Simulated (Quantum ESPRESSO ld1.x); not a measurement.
Input file for ld1.x (Quantum ESPRESSO 7.5):

```
 &input
    zed=90.0,
    iswitch=1,
    rel=1,
    lsd=1,
    dft='PZ',
    config='[Rn] 6d1 7s2 7p1',
    dx=0.01,
    rmax=200,
    verbosity='high',
    prefix='ld1',
    max_out_wfc=37,
    file_charge='ld1.rho',
 /
```

Command: `OMP_NUM_THREADS=1 ld1.x < ld1.in > ld1.out`

Output (excerpt):

```
     Program LD1 v.7.5 starts

     --------------------------- All-electron run ----------------------------

     scalar relativistic calculation

     atomic number is 90.00
     dft =PZ   lsd =1 sic =0 latt =0  beta=0.20 tr2=1.0E-14
     Exchange-correlation= PZ
                           (   1   1   0   0   0   0   0)
     mesh =1781 r(mesh) = 200.37494 a.u. xmin = -8.00 dx = 0.01000
     1 Ry =  13.60569312 eV, c = 137.03599908

     n l     nl                  e(Ry)          e(Ha)          e(eV)
     1 0     1S 1( 1.00)   -8083.670683248   -4041.835341624-109983.9426236
     2 0     2S 1( 1.00)   -1499.229204454    -749.614602227 -20398.0524768
     2 1     2P 1( 3.00)   -1254.525307013    -627.262653507 -17068.6863423
     3 0     3S 1( 1.00)    -375.870959538    -187.935479769  -5113.9849293
     3 1     3P 1( 3.00)    -307.593005254    -153.796502627  -4185.0160363
     4 0     4S 1( 1.00)     -94.580438420     -47.290219210  -1286.8324206
     4 1     4P 1( 3.00)     -72.263667321     -36.131833661   -983.1972815
     3 2     3D 1( 5.00)    -246.425990057    -123.212995029  -3352.7963983
     5 0     5S 1( 1.00)     -21.013334447     -10.506667223   -285.9009800
     5 1     5P 1( 3.00)     -14.191227912      -7.095613956   -193.0814920
     4 2     4D 1( 5.00)     -49.167261114     -24.583630557   -668.9546664
     6 0     6S 1( 1.00)      -3.580203759      -1.790101879    -48.7111537
     5 2     5D 1( 5.00)      -6.872376943      -3.436188471    -93.5034517
     4 3     4F 1( 7.00)     -24.421218743     -12.210609371   -332.2676079
     6 1     6P 1( 3.00)      -1.906353465      -0.953176733    -25.9372602
     6 2     6D 1( 1.00)      -0.375166262      -0.187583131     -5.1043970
     7 0     7S 1( 1.00)      -0.441202892      -0.220601446     -6.0028711
     7 1     7P 1( 1.00)      -0.168586702      -0.084293351     -2.2937389
     1 0     1S 2( 1.00)   -8083.670441012   -4041.835220506-109983.9393278
     2 0     2S 2( 1.00)   -1499.227976944    -749.613988472 -20398.0357757
     2 1     2P 2( 3.00)   -1254.524172760    -627.262086380 -17068.6709100
     3 0     3S 2( 1.00)    -375.870202312    -187.935101156  -5113.9746267
     3 1     3P 2( 3.00)    -307.592205660    -153.796102830  -4185.0051572
     4 0     4S 2( 1.00)     -94.579160770     -47.289580385  -1286.8150373
     4 1     4P 2( 3.00)     -72.262368549     -36.131184274   -983.1796108
     3 2     3D 2( 5.00)    -246.424960275    -123.212480138  -3352.7823874
     5 0     5S 2( 1.00)     -21.009573518     -10.504786759   -285.8498099
     5 1     5P 2( 3.00)     -14.187445008      -7.093722504   -193.0300230
     4 2     4D 2( 5.00)     -49.165782447     -24.582891223   -668.9345481
     6 0     6S 2( 1.00)      -3.563782730      -1.781891365    -48.4877342
     5 2     5D 2( 5.00)      -6.867914606      -3.433957303    -93.4427385
     4 3     4F 2( 7.00)     -24.419664679     -12.209832340   -332.2464638
     6 1     6P 2( 3.00)      -1.880711536      -0.940355768    -25.5883840
     6 2     6D 2( 0.00)      -0.335952918      -0.167976459     -4.5708723
     7 0     7S 2( 1.00)      -0.400419437      -0.200209718     -5.4479840
     7 1     7P 2( 0.00)      -0.136080240      -0.068040120     -1.8514660

     final scf error:  9.7E-15 reached in  23 iterations

     Etot =  -52868.386444 Ry,  -26434.193222 Ha, -719311.041866 eV
     Total magnetization:    2.00 Bohr mag.

     Ekin =   61681.603839 Ry,   30840.801920 Ha,  839220.973174 eV
     Encl = -133400.369041 Ry,  -66700.184521 Ha,-1815004.483668 eV
     Eh   =   19730.581394 Ry,    9865.290697 Ha,  268448.235585 eV
     Exc  =    -880.202636 Ry,    -440.101318 Ha,  -11975.766957 eV
```

Run on one thread of a shared host, so times are rough (Intel(R) Xeon(R) Processor @ 2.60GHz): 0.93 s of CPU time, 0.97 s wall, 23 iterations on 1781 mesh points.
